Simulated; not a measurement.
Harmonic frequencies (cm⁻¹) at PBE0-D4/def2-TZVP from the program: 148, 177, 271, 448, 560, 664, 679, 787, 837, 879, 892, 1262, 1443, 1447, 1583, 2151, 3043, 3127, 3138, 3590, 3683.

Each molecule was computed in one conformer, which needn't be the lowest.

**Question.** Which molecule is it?
A. `[CH2][Si](N)(F)F`•
B. `C[SiH]N`•
C. `F[Si](F)O[SiH3]`•
D. `[CH]1CC1`•

**Answer.** B.

Wall times of runs on species here: PBE0-D4/def2-TZVP relaxation (4 runs), 25 s to 2.9 min each. They ran on 2 to 4 threads of Arm Neoverse V2 (where recorded). Some shared hosts; development build.
